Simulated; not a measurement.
Consider the formal exchange of groups at a Ge–C bond: `CC#[C][GeH3]` + `CCSCS` → `SC[S][GeH3]` + `CC#CCC`.

Gas-phase electronic energies from the program, PBE0-D4/def2-TZVP geometries. CCSD(T)/CBS is the MP2 limit (def2-TZVPP, def2-QZVPP) plus CCSD(T) − MP2 in def2-TZVPP, frozen cores. DFT in def2-TZVPP. B3LYP here is the variant with VWN-RPA as its local correlation; programs differ in this. For Ge outer-core shells are correlated without core-valence functions, which leaves a few kJ/mol of doubt a bond. Scalar relativity is left out up to krypton. Each species was taken in one conformer, which may not be the lowest.

(1) Is it downhill or uphill in electronic energy at CCSD(T)/CBS, and by how much? (An estimate is asked.)

(2) What do these levels give: PBE-D4, PBE0-D4, ωB97X-V, ωB97M-V, B2PLYP, r2SCAN, PBE0, B3LYP, MP2/def2-TZVPP, CCSD/def2-TZVPP, CCSD(T)/def2-TZVPP, HF/def2-QZVPP? (Best estimate.)

Largest T1 diagnostic among the species: 0.012.

## Answers

(1) The program gave: Downhill: ΔE = -10.1 kcal/mol.

(2) The calculation gave: PBE-D4 -12.1, PBE0-D4 -12.2, ωB97X-V -10.7, ωB97M-V -10.9, B2PLYP -10.5, r2SCAN -11.3, PBE0 -12.0, B3LYP -11.3, MP2/def2-TZVPP -9.6, CCSD/def2-TZVPP -9.7, CCSD(T)/def2-TZVPP -9.4, HF/def2-QZVPP -10.9 kcal/mol.

In def2-TZVPP, CCSD(T) changes the Hartree–Fock value by +1.5 kcal/mol (the triples alone add +0.3 kcal/mol) and MP2 changes it by +1.3 kcal/mol.

Wall-clock times of runs on species here (10 to 13 atoms): PBE-D4/def2-TZVPP single point (4 runs), 1.6 to 3.6 s each; wB97X-V/def2-TZVPP single point (4 runs), 4.7 to 12 s each; MP2/def2-QZVPP single point (4 runs), 12 to 52 s each; PBE0-D4/def2-TZVP vibrational analysis, 2.7 min. They ran on 4 threads of various Arm Neoverse and Intel Xeon processors. The hosts were shared, and the program was a development build.
